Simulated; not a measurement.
Computed with an electronic-structure code on PBE0-D4/def2-TZVP structures; ΔE is electronic, products minus reactants. CCSD(T)/CBS is the MP2 limit (def2-TZVPP, def2-QZVPP) plus CCSD(T) − MP2 in def2-TZVPP, frozen cores. DFT in def2-TZVPP. For Se outer-core shells are correlated without core-valence functions, which leaves a few kJ/mol of doubt a bond. Scalar relativity is left out up to krypton. Each species was taken in one conformer, which may not be the lowest.

`S[SiH2][SeH]` + `CN(C)BF` → `CN(C)[SiH2]S` + `FB[SeH]`  (redistribution)

`S[SiH2][SeH]`:

Z-matrix (Å, degrees):
```
Si
Se 1 2.280
S 1 2.128 2 108.9
H 1 1.482 2 112.9 3 114.9
H 1 1.484 2 108.1 3 -123.3
H 2 1.470 1 92.5 3 154.4
H 3 1.344 1 94.4 2 -59.0
```

`CN(C)BF`:

```xyz
12

C     0.678    0.274   -1.150
N    -0.169   -0.001   -0.017
C     0.541   -0.254    1.214
B    -1.556   -0.018   -0.116
F    -2.302   -0.279    0.967
H     1.350   -0.568   -1.354
H     0.069    0.452   -2.036
H     1.299    1.160   -0.971
H     1.204   -1.121    1.110
H     1.159    0.607    1.492
H    -0.165   -0.451    2.019
H    -2.108    0.198   -1.157
```

`CN(C)[SiH2]S`:

Cartesian coordinates in Å:
```
C 1.230 -0.578 0.893
N 0.436 0.207 -0.023
C -0.032 1.452 0.537
Si -0.371 -0.541 -1.331
S -2.040 -1.817 -0.861
H 1.592 -1.485 0.404
H 0.663 -0.880 1.785
H 2.103 -0.005 1.228
H -0.598 2.016 -0.207
H 0.815 2.072 0.852
H -0.677 1.302 1.415
H -0.839 0.551 -2.218
H 0.565 -1.482 -1.993
H -2.846 -0.812 -0.479
```

`FB[SeH]`:

Z-matrix (Å, degrees):
```
B
F 1 1.320
Se 1 1.934 2 118.0
H 1 1.194 2 119.8 3 180.0
H 3 1.467 1 93.3 2 -180.0
```

```json
{"level": "PBE0", "ΔE (kJ/mol)": "84.5"}
{"level": "HF/def2-TZVPP", "ΔE (kJ/mol)": "82.9"}
```

(1) What does CCSD(T)/CBS give? (Best estimate.)

Largest T1 diagnostic among the species: 0.012.

Answers

(1) The program gave: +78.8 kJ/mol. The listed levels differ from it by 5.7, 4.1 kJ/mol.

The D4 term adds −3.5 kJ/mol with B3LYP and −2.4 kJ/mol with PBE0; it sums over pairs of atoms, weighted by their polarisabilities, and B3LYP, whose exchange is more repulsive, gets the larger term. In def2-TZVPP, CCSD(T) changes the Hartree–Fock value by −7.4 kJ/mol (the triples alone add −1.4 kJ/mol) and MP2 changes it by −7.9 kJ/mol.

B3LYP here is the variant with VWN-RPA as its local correlation; programs differ in this.

CCSD(T)/CBS has its own doubt, a few kJ/mol and more with outer-core shells, so smaller differences from it don't rank the levels.

Wall-clock times of runs on species here (5 to 14 atoms): PBE0-D4/def2-TZVPP single point (4 runs), 1.5 to 4 s each; MP2/def2-QZVPP single point (4 runs), 8 to 34 s each; PBE0-D4/def2-TZVP relaxation (4 runs), 10 to 47 s each; CCSD(T)/def2-TZVPP single point (4 runs), 20 s to 14 min each; PBE0-D4/def2-TZVP vibrational analysis (3 runs), 41 s to 1.9 min each. They ran on 2 to 4 threads of various Arm Neoverse and Intel Xeon processors (where recorded). Some hosts were shared, so the times are rough. The program was a development build.
